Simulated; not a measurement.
The cluster B₃C₂. Charge 0, multiplicity 2. Geometry PBE0-D4/def2-SVP.

```xyz
5

B    -1.0823    0.8129   -0.9027
B     0.3568   -0.2494    1.0091
B     0.2127   -0.1799   -0.6664
C    -0.7293    0.5738    0.4536
C     1.2422   -0.9573    0.1064
```

At PBE-D4/def2-SVP, PBE-D4/def2-TZVPD, r2SCAN-D4/def2-TZVP, r2SCAN-D4/def2-TZVPD and others the charge 0 doublet is spin-contaminated (final ⟨S²⟩ up to 1.35, 0.75 for a pure state). The structure comes from a short search, and lower isomers may exist.

**Question.** Estimate the α-spin orbital energies around the gap (eV) with PBE-D4/def2-SVP, PBE-D4/def2-TZVPD, r2SCAN-D4/def2-TZVP, r2SCAN-D4/def2-TZVPD, PBE0-D4/def2-TZVP.

**Answer.** 
| orbital | PBE-D4/def2-SVP | PBE-D4/def2-TZVPD | r2SCAN-D4/def2-TZVP | r2SCAN-D4/def2-TZVPD | PBE0-D4/def2-TZVP |
| --- | --- | --- | --- | --- | --- |
| HOMO−9 | -179.01 | -178.80 | -182.06 | -182.07 | -186.26 |
| HOMO−8 | -20.91 | -21.06 | -22.08 | -22.09 | -23.61 |
| HOMO−7 | -17.34 | -17.53 | -18.53 | -18.53 | -19.93 |
| HOMO−6 | -12.75 | -12.86 | -13.31 | -13.32 | -14.51 |
| HOMO−5 | -10.35 | -10.46 | -10.90 | -10.91 | -12.06 |
| HOMO−4 | -9.95 | -9.97 | -10.26 | -10.26 | -11.26 |
| HOMO−3 | -9.07 | -9.12 | -9.49 | -9.49 | -10.56 |
| HOMO−2 | -7.98 | -8.02 | -8.33 | -8.34 | -9.40 |
| HOMO−1 | -6.50 | -6.54 | -6.89 | -6.90 | -7.68 |
| HOMO | -6.45 | -6.54 | -6.81 | -6.81 | -7.68 |
| LUMO | -4.29 | -4.43 | -3.64 | -3.65 | -3.14 |
| LUMO+1 | -3.21 | -3.27 | -2.90 | -2.90 | -2.17 |
| LUMO+2 | -2.77 | -2.87 | -2.51 | -2.52 | -1.82 |
| LUMO+3 | -0.18 | -0.34 | 0.21 | 0.18 | 0.79 |
| LUMO+4 | 0.63 | -0.07 | 1.07 | 0.59 | 1.26 |
| LUMO+5 | 0.90 | 0.22 | 1.10 | 0.91 | 1.42 |
| β HOMO | -6.24 | -6.35 | -6.65 | -6.66 | -7.33 |
| β LUMO | -5.34 | -5.37 | -4.95 | -4.95 | -4.29 |

Wall times with 5 atoms in the input: PBE-D4/def2-SVP single point, 0.75 s; PBE0-D4/def2-TZVP single point, 1.9 s; r2SCAN-D4/def2-TZVP single point, 3 s; PBE-D4/def2-TZVPD single point, 4.1 s; r2SCAN-D4/def2-TZVPD single point, 4.2 s. They ran on 4 threads of Arm Neoverse V2. Launch command: `dft run in.yaml --threads 4 --pin off --events-out ev --progress --plain --max-ram 3916MiB`. The times give a sense of scale, and aren't a controlled comparison. The hosts were shared, so the times are rough. The program was a development build.
